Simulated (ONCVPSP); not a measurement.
# PBE ONCV dataset for hydrogen, fully relativistic all-electron reference.

| Property | Result |
| --- | --- |
| Element | hydrogen (H) |
| Generator | ONCVPSP 4.0.1 |
| Type | optimised norm-conserving Vanderbilt (ONCV) |
| Functional | PBE |
| Relativity | fully relativistic |
| Frozen core | none |
| Valence charge | 1 |
| Reference configuration | 1s1 |
| Partial waves | 1s: rc 1.20 bohr, ncon 4, nbas 9, qcut 7.1 1/bohr, 2 projectors, debl 2.8 Ha; p scattering state at 0.13 Ha: rc 1.25 bohr, ncon 4, nbas 7, qcut 6.1 1/bohr, 2 projectors, debl 3.6 Ha |
| Local potential | polynomial inside 1.15 bohr (lpopt 1, dvloc0 6 Ha) |
| Core correction | none |

Open shells are filled in proportion to 2j + 1.

All-electron outer shells of the reference configuration (PBE, scalar-relativistic, ld1.x):

| shell | level (eV) | outermost node (bohr) | outermost maximum (bohr) |
| --- | --- | --- | --- |
| 1s | -6.49 | – | 1.03 |

Task: Does the generator finish with these settings?

Result: Yes, a potential is produced and its reference levels are reproduced.

Task: Estimate the cutoffs (Ha) at which the residual kinetic energy of the hardest occupied pseudo-wave falls to 1 and 0.1 mHa per electron.

Result: 15 Ha and 21 Ha.

Task: What does a ghost test show?

Result: No bound ghost flagged; no localised positive-energy state flagged.

Time and hardware: the ONCVPSP run behind this took 1.5 s on one thread (processor not recorded).
